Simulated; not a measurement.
`BC(C)C=O` → `CB(C)C=O`  (isomerisation)

Gas-phase electronic energies from the program, PBE0-D4/def2-TZVP geometries. CCSD(T)/CBS is the MP2 limit (def2-TZVPP, def2-QZVPP) plus CCSD(T) − MP2 in def2-TZVPP, frozen cores. DFT in def2-TZVPP. Each species was taken in one conformer, which may not be the lowest.

`BC(C)C=O`:

```xyz
12

B    -1.190    0.114   -0.479
C     0.226    0.596   -0.040
C    -0.116   -0.434    1.047
C     1.363    0.214   -0.904
O     1.840   -0.890   -0.975
H    -2.150    0.711   -0.092
H    -1.282   -0.799   -1.241
H     0.287    1.621    0.317
H    -0.211    0.018    2.030
H    -1.117   -0.928    0.864
H     0.590   -1.262    1.005
H     1.759    1.038   -1.533
```

`CB(C)C=O`:

Cartesian coordinates in Å:
```
C -0.885 0.890 0.869
B -0.033 -0.075 -0.009
C 0.995 0.395 -1.082
C -0.175 -1.634 0.236
O 0.493 -2.184 1.086
H -1.911 0.875 0.471
H -0.548 1.928 0.849
H -0.970 0.548 1.904
H 0.859 1.427 -1.409
H 1.077 -0.263 -1.951
H 1.975 0.344 -0.581
H -0.877 -2.251 -0.382
```

(1) Is it downhill or uphill in electronic energy at CCSD(T)/CBS, and by how much? (An estimate is asked.)

(2) What do these levels give: B97M-V, PBE0-D4, r2SCANh-D4, r2SCAN0-D4, ωB97M-V, PBE-QIDH, r2SCAN0, CAM-B3LYP, LC-ωPBE, HF/def2-TZVPP, CCSD(T)/def2-TZVPP, MP2/def2-QZVPP? (An estimate is asked.)

Largest T1 diagnostic among the species: 0.014.

Results:

(1) Computed: Downhill: ΔE = -65.8 kJ/mol.

(2) The calculation gave: B97M-V -73.2, PBE0-D4 -59.8, r2SCANh-D4 -63.2, r2SCAN0-D4 -62.2, ωB97M-V -64.1, PBE-QIDH -57.6, r2SCAN0 -62.5, CAM-B3LYP -72.3, LC-ωPBE -61.3, HF/def2-TZVPP -89.4, CCSD(T)/def2-TZVPP -64.2, MP2/def2-QZVPP -57.5 kJ/mol.

Leaving LDA and LC-ωPBE aside and taking each functional with its dispersion term where it has one, the values, not all of them listed here, spread over 18.0 kJ/mol, from BLYP-D4 to PBE-QIDH. LDA lies +22.9 kJ/mol from PBE without D4. From BLYP to BHLYP (50 % exact exchange), in def2-TZVPP and without D4, ΔE moves by +3.5 kJ/mol. In def2-TZVPP, CCSD(T) changes the Hartree–Fock value by +25.3 kJ/mol (the triples alone add +5.0 kJ/mol) and MP2 changes it by +32.8 kJ/mol.

Wall-clock times of runs on species here (12 atoms): BLYP-D4/def2-TZVPP single point (2 runs), 2.1 to 6 s each; LC-wPBE/def2-TZVPP single point (2 runs), 2.5 to 11 s each; r2SCAN0-D4/def2-TZVPP single point (2 runs), 4.3 to 13 s each; wB97M-V/def2-TZVPP single point (2 runs), 11 to 20 s each; PBE0-D4/def2-TZVP relaxation (2 runs), 34 s to 3.5 min each; PBE0-D4/def2-TZVP vibrational analysis (2 runs), 2.3 to 4.7 min each. They ran on 4 threads of Arm Neoverse V1 or Intel Xeon at 2.5 GHz. The hosts were shared with other jobs. The program was a development build.
